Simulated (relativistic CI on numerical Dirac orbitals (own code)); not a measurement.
## Inner-shell lines of Br²³⁺

Calculated at this level of theory: Dirac-Coulomb-Breit CI, KLI orbitals optimised for each configuration, model QED, valence Slater integrals scaled by 0.9 (own radial code, finite nucleus).

Configuration list (outside the closed core 1s2 2s2): 2p6 3s2, 2p5 3s2 3d, 2p5 3s2 4s, 2p5 3s2 4d, 2p5 3s 3p 3d, 2p6 3s 3p, 2p5 3s 3p 4s. Levels of other configurations are missing.

The table holds the strongest lines. The upper levels have an inner-shell vacancy. Auger decay, open to those above the ionisation limit, is not computed, and radiative decays to configurations outside the model are missing too. Absolute energies can be off by a few tenths of a per cent, so close lines can change order. LS names give the leading component, which can be well under half, for lower levels too. Brackets number the levels in order of energy.

```tsv
E (eV)	Upper	Lower	A (s⁻¹)	gA (s⁻¹)
1652.09	2p5 3s 3p 3d 3D_3 [72]	2p6 3s 3p 3P°_2 [4]	1.07e+13	7.49e+13
1654.15	2p5 3s 3p 3d 3F_2 [99]	2p6 3s 3p 1P°_1 [5]	1.41e+13	7.05e+13
1654.71	2p5 3s 3p 3d 3P_1 [62]	2p6 3s 3p 3P°_1 [3]	2.06e+13	6.17e+13
1655.63	2p5 3s 3p 3d 3D_2 [64]	2p6 3s 3p 3P°_1 [3]	2.76e+13	1.38e+14
1655.99	2p5 3s 3p 3d 3D_1 [60]	2p6 3s 3p 3P°_0 [2]	2.61e+13	7.83e+13
1657.29	2p5 3s 3p 3d 3D_2 [76]	2p6 3s 3p 3P°_2 [4]	2.89e+13	1.44e+14
1657.33	2p5 3s 3p 3d 3P_1 [67]	2p6 3s 3p 3P°_1 [3]	1.83e+13	5.48e+13
1657.50	2p5 3s 3p 3d 1D_2 [101]	2p6 3s 3p 1P°_1 [5]	3.51e+13	1.75e+14
1657.70	2p5 3s 3p 3d 3D_3 [77]	2p6 3s 3p 3P°_2 [4]	2.92e+13	2.05e+14
1658.34	2p5 3s 3p 3d 1P_1 [102]	2p6 3s 3p 1P°_1 [5]	5.61e+13	1.68e+14
1659.02	2p5 3s2 3d 3D°_1 [13]	2p6 3s2 1S_0 [1]	6.06e+13	1.82e+14
1660.37	2p5 3s 3p 3d 3P_2 [81]	2p6 3s 3p 3P°_2 [4]	1.43e+13	7.16e+13
1660.88	2p5 3s 3p 3d 3P_1 [82]	2p6 3s 3p 3P°_2 [4]	2.85e+13	8.55e+13
1661.40	2p5 3s 3p 3d 3P_0 [106]	2p6 3s 3p 1P°_1 [5]	6.65e+13	6.65e+13
1688.44	2p5 3s 3p 3d 5F_3 [116]	2p6 3s 3p 3P°_2 [4]	8.13e+12	5.69e+13
1690.76	2p5 3s 3p 3d 3P_2 [109]	2p6 3s 3p 3P°_1 [3]	1.29e+13	6.44e+13
1691.55	2p5 3s 3p 3d 3D_3 [122]	2p6 3s 3p 3P°_2 [4]	1.73e+13	1.21e+14
1692.35	2p5 3s 3p 3d 3D_1 [107]	2p6 3s 3p 3P°_0 [2]	2.26e+13	6.78e+13
1694.32	2p5 3s 3p 3d 3F_2 [113]	2p6 3s 3p 3P°_1 [3]	2.42e+13	1.21e+14
1695.08	2p5 3s 3p 3d 3D_2 [125]	2p6 3s 3p 3P°_2 [4]	2.34e+13	1.17e+14
1695.42	2p5 3s 3p 3d 3D_1 [111]	2p6 3s 3p 3P°_0 [2]	1.85e+13	5.54e+13
1698.48	2p5 3s 3p 3d 3P_1 [127]	2p6 3s 3p 3P°_2 [4]	5.49e+13	1.65e+14
1698.52	2p5 3s 3p 3d 5D_1 [119]	2p6 3s 3p 3P°_1 [3]	3.42e+13	1.03e+14
1698.64	2p5 3s 3p 3d 3P_2 [128]	2p6 3s 3p 3P°_2 [4]	4.07e+13	2.04e+14
1699.21	2p5 3s 3p 3d 3P_0 [121]	2p6 3s 3p 3P°_1 [3]	6.91e+13	6.91e+13
1701.72	2p5 3s 3p 3d 1P_1 [145]	2p6 3s 3p 1P°_1 [5]	7.17e+13	2.15e+14
1702.25	2p5 3s2 3d 1P°_1 [63]	2p6 3s2 1S_0 [1]	7.33e+13	2.20e+14
1702.46	2p5 3s 3p 3d 1D_2 [146]	2p6 3s 3p 1P°_1 [5]	5.30e+13	2.65e+14
1703.45	2p5 3s 3p 3d 3D_2 [125]	2p6 3s 3p 3P°_1 [3]	1.13e+13	5.67e+13
1703.94	2p5 3s 3p 3d 1S_0 [147]	2p6 3s 3p 1P°_1 [5]	7.98e+13	7.98e+13
1703.98	2p5 3s 3p 3d 3D_3 [132]	2p6 3s 3p 3P°_2 [4]	3.47e+13	2.43e+14
1705.67	2p5 3s 3p 3d 3D_1 [124]	2p6 3s 3p 3P°_0 [2]	1.91e+13	5.74e+13
1707.01	2p5 3s 3p 3d 3P_2 [128]	2p6 3s 3p 3P°_1 [3]	1.23e+13	6.17e+13
2080.77	2p5 3s2 4d 1P°_1 [175]	2p6 3s2 1S_0 [1]	3.07e+13	9.21e+13
2126.20	2p5 3s2 4d 3D°_1 [193]	2p6 3s2 1S_0 [1]	2.17e+13	6.51e+13
```

Timing: the run behind this took 0.26 s (wall time) on one thread (processor not recorded).
